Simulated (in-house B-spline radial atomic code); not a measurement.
The outermost shell (largest non-relativistic mean radius) with and without relativity; Dirac values are averaged over j. Computed with a radial B-spline atomic code at the basis-set limit: non-relativistic Hartree-Fock and Dirac-Hartree-Fock, averages of the configuration (point nuclei without relativity, finite nuclei with it).

For ions that NIST doesn't list, the configuration is carried over from the isoelectronic series.

| ion | configuration | outermost shell | radius non-relativistic (bohr) | radius Dirac (bohr) | radius change (%) | level non-relativistic (eV) | level Dirac (eV) | spin-orbit splitting (eV) |
| --- | --- | --- | --- | --- | --- | --- | --- | --- |
| Ho3+ | [Xe] 4f10 | 5p | 1.5113 | 1.4662 | -2.9896 | -59.390 | -61.268 | 5.8103 |
| Db3+ | [Rn] 5f14 6d2 | ? | ? | ? | ? | ? | ? | ? |
| Mt3+ | [Rn] 5f14 6d5 7s1 | ? | ? | ? | ? | ? | ? | ? |
| Lv3+ | [Rn] 5f14 6d10 7s2 7p1 | 7p | 2.7392 | 2.5235 | -7.8726 | -30.726 | -33.215 | 9.7055 |
| Og3+ | [Rn] 5f14 6d10 7s2 7p3 | 7p | 2.5089 | 2.3195 | -7.5493 | -34.788 | -37.769 | 13.337 |

Fill in the row of Db3+.

outermost shell: 6d; radius non-relativistic (bohr): 2.0028; radius Dirac (bohr): 2.0719; radius change (%): 3.4544; level non-relativistic (eV): -33.825; level Dirac (eV): -31.835; spin-orbit splitting (eV): 1.1928.

Fill in the row of Mt3+.

outermost shell: 7s; radius non-relativistic (bohr): 2.9019; radius Dirac (bohr): 2.3566; radius change (%): -18.791; level non-relativistic (eV): -29.689; level Dirac (eV): -37.823.

Cost: 10 timed runs behind this needed 0.09 to 2.2 s of wall time each (median 0.97 s), on one thread (processor not recorded).
